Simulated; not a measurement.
Intended: H2B3O3, charge +1, singlet, at a GFN2-xTB geometry (a state made from the parent by changing its charge), B3LYP/STO-3G.

The input:
Input:
```yaml
crystal:
  periodic: [false, false, false]
  atoms:
    - {symbol: B, position_ang: [0.72387614, 0.90392805, -0.38344766]}
    - {symbol: O, position_ang: [1.41431726, -0.11865209, -0.12439755]}
    - {symbol: B, position_ang: [0.56999882, -1.20043782, 0.33195212]}
    - {symbol: O, position_ang: [-0.72807143, -0.90916684, 0.38566997]}
    - {symbol: B, position_ang: [-1.34809318, 0.22880569, 0.08021571]}
    - {symbol: O, position_ang: [-0.47623294, 1.29006897, -0.37251929]}
    - {symbol: H, position_ang: [1.07910461, -2.20877624, 0.60727368]}
    - {symbol: H, position_ang: [-2.48811664, 0.44929637, 0.13910038]}
basis:
  gaussian:
    orbitals: STO-3G
hamiltonian:
  xc: b3lyp
total_charge: 1.5
```

Output, abridged:

```
Error: invalid value for `total_charge`: a molecule in open space takes a whole number
```

**Question.** Why isn't this the intended calculation, and what should change?

**Answer.** The charge isn't a whole number. The program stops before any SCF cycle: `Error: invalid value for 'total_charge': a molecule in open space takes a whole number`. Mend: a whole number.
```diff
   xc: b3lyp
-total_charge: 1.5
+total_charge: 1
```
The mended run converges to -297.37863 Eh.
